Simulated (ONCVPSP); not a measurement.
**Pseudopotential generation for Mo (Z = 42): ONCV, PBE, fully relativistic.**

- Element: molybdenum (Mo)
- Generator: ONCVPSP 4.0.1
- Type: optimised norm-conserving Vanderbilt (ONCV)
- Functional: PBE
- Relativity: fully relativistic
- Frozen core: [Kr]
- Valence charge: 6
- Reference configuration: 4d5 5s1
- Partial waves: 5s: rc 2.85 bohr, ncon 4, nbas 7, qcut 2 1/bohr, 2 projectors, debl 0.4 Ha; p scattering state at 0.17 Ha: rc 2.50 bohr, ncon 3, nbas 7, qcut 3.6 1/bohr, 2 projectors, debl 2.9 Ha; 4d: rc 1.60 bohr, ncon 4, nbas 8, qcut 6 1/bohr, 2 projectors, debl 0.8 Ha
- Local potential: polynomial inside 1.05 bohr (lpopt 5, dvloc0 0 Ha)
- Core correction: Teter function, fcfact 5, rcfact 1.55

Open shells are filled in proportion to 2j + 1.

What the tests gave:

| Item | Value |
| --- | --- |
| Cutoffs needed | 18 Ha and 72 Ha (the cutoffs (Ha) at which the residual kinetic energy of the hardest occupied pseudo-wave falls to 1 and 0.1 mHa per electron) The cutoffs count occupied waves only; projector 2 of the p channel, the hardest unoccupied one, needs 46 Ha at the loose tolerance. |
| Ghost test | ghosts flagged at negative energy: s at -181.2 eV, p3/2 at -24.9 eV, p1/2 at -26.7 eV (a further GHOST(-) flag falls on a real empty level of the atom); GHOST(+) flagged for s at 44.0 eV; a true bound ghost makes a file unfit for plane-wave use |
| Largest excitation error | -795 meV (all-electron minus pseudo) for 4d3 5s0, out of 4 test configurations |
| rms error of d²Exc/dni dnj | 9.34 mHa without and 2.19 mHa with the model core |

Generation and tests took about 6.3 s on one core of a shared server CPU.
